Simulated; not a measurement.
# A barrier at the coupled-cluster level

Start structure (GeH₆O₂, singlet), relaxed at PBE0-D4/def2-TZVP:

Ge1  (0.047, 0.664, 1.481)
H2  (1.141, -0.385, 1.720)
H3  (-0.133, 1.483, 2.772)
H4  (-1.279, -0.021, 1.138)
H5  (0.466, 1.612, 0.352)
H6  (1.160, -0.938, -1.766)
O7  (0.343, -1.065, -1.268)
O8  (-0.580, -0.323, -2.061)
H9  (-1.166, -1.027, -2.367)
(Å)

The step: H₂O₂ ([OH][OH]) + GeH₄ → GeH₄O₂ ([OH][O][GeH3]) + H₂; bonds formed: Ge1–O7, H2–H6; bonds broken: Ge1–H2, H6–O7. Program: an electronic-structure code. Basis: def2-TZVPP and def2-QZVPP. Cores are frozen in the correlated methods. Filled d shells of the heavier atoms are correlated. The def2 sets are not built for correlating such inner shells, so the correlated values are less sure here. Extrapolation: Hartree–Fock as exp(−7.88 √X), correlation as X^−2.97. Energies below are by CCSD(T) at an estimated basis limit (MP2 extrapolated from triple and quadruple zeta, plus CCSD(T) − MP2 in triple zeta).

(1) What are the electronic barrier and the energy of the step, from the start structure to the end structure? (An estimate is asked for; the value comes from the calculation.)

The T1 diagnostic stays at or below 0.016.

Answers

(1) By the calculation: Barrier 48.81 kcal/mol; step energy 0.67 kcal/mol (uphill); reverse barrier, their difference, 48.15 kcal/mol. Barrier and step energy count from the start structure, the reverse barrier from the end structure.

The saddle point: One imaginary mode of 1223i cm⁻¹.
```tsv
pair	start (Å)	saddle (Å)	end (Å)
Ge1–O7	3.26	2.04	1.81
H2–H6	3.53	1.06	0.75
Ge1–H2	1.53	1.89	4.02
H6–O7	0.97	1.15	2.61
```

Zero-point energy (harmonic, PBE0-D4): ZPE is 36.25 kcal/mol at the start and 33.52 kcal/mol at the saddle, so the barrier goes from 48.81 to 46.08 kcal/mol.

Labels in which every atom is bracketed show which atoms are joined, not bond orders.

For scale, one of the runs: CCSD(T)/def2-TZVPP, 194 basis functions, launched by `dft run in.yaml --threads 4 --pin off --events-out ev --progress --plain --max-ram 9574MiB`. Time: 61 s of wall clock on 4 CPU threads of an Arm Neoverse V1; the host was shared. Peak host memory: 2.3 GiB.
